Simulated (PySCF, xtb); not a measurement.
Al(H)3(OH2) (AlH5O), SMILES O.[AlH3] (of its parts, which are bonded in the computed structure), neutral, multiplicity 1.

GFN2-xTB in xtb at its own geometry gives an orbital gap of 6.22 eV and a dipole moment of 5.81 D.

Geometry: TPSSh-D3(BJ)/def2-TZVP.

Task: What does ωB97X/def2-TZVPD (PySCF) give? (The exact figures need the calculation; the answer reports its results.)

Result: gap 10.82 eV (levels -10.08 and 0.74 eV), dipole 4.49 D.
